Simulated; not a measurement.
Neutral nitrogen, configuration 1s1.5 2s2 2p3 3d0.5 (fractional occupations, a model configuration). Calculated with a radial shooting solver on a logarithmic mesh with Libxc functionals: scalar-relativistic Kohn-Sham, B86b exchange with PBE correlation, spin-polarised, spherical densities, point nucleus; open shells are filled with parallel spins first.

X-ray form factor f0, the Fourier transform of the density (f0(0) = 7):

| sin(theta)/lambda (1/angstrom) | f0 (electrons) |
|---|---|
| 0.05 | 6.291 |
| 0.1 | 5.855 |
| 0.15 | 5.188 |
| 0.2 | 4.452 |
| 0.25 | 3.744 |
| 0.3 | 3.123 |
| 0.4 | 2.206 |
| 0.5 | 1.665 |
| 0.6 | 1.366 |
| 0.8 | 1.097 |
| 1 | 0.956 |
| 1.25 | 0.803 |
| 1.5 | 0.656 |
| 2 | 0.416 |

The run behind this took 0.21 s of wall time on one thread (processor not recorded).
